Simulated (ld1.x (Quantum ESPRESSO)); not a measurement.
# erbium: PAW pseudisation with LDA (PZ), scalar-relativistic reference atom.

```json
{"Element": "Er", "Generator": "ld1.x (Quantum ESPRESSO) 7.5", "Type": "PAW", "Functional": "LDA (PZ)", "Relativity": "scalar-relativistic", "Frozen core": "[Kr] 4d10 4f11", "Valence charge": "11", "Reference configuration": "5s2 5p6 5d1 6s0 6p0 (charge +2)", "Partial waves": "5s (bound): rcut 1.85, rcutus 2.00 bohr; 6s (bound, empty): rcut 1.85, rcutus 2.00 bohr; 5p (bound): rcut 1.85, rcutus 2.20 bohr; 6p (bound, empty): rcut 1.85, rcutus 2.20 bohr; 5d (bound): rcut 1.90, rcutus 2.05 bohr; 5d channel at 1.9 Ry: rcut 1.90, rcutus 2.05 bohr", "Local potential": "all-electron potential smoothed inside 1.60 bohr (lloc = -1)", "Core correction": "a·sin(br)/r model core inside 1.90 bohr", "Augmentation charge": "BESSEL, radius 1.80 bohr"}
```

Calculated quality:

```
Largest excitation error                  : -270 meV (all-electron minus pseudo) for 5s1 5p6 5d1 6s2 6p0, out of 7 test configurations
Lowest eigenvalue of the overlap operator : -4.26 (d channel); it is negative, so in a basis up to 400 Ry S is not positive definite and the file is unfit for use
```

The ghost test of this file was not conclusive. Its overlap operator is not positive definite in a basis up to 400 Ry (lowest eigenvalue p -0.04, d -4.26), so the file is unfit for use: the generalised eigenproblem breaks down once the basis is large enough, and its test numbers describe a broken file.

Generation and tests took about 2.6 s on one core of a shared server CPU.
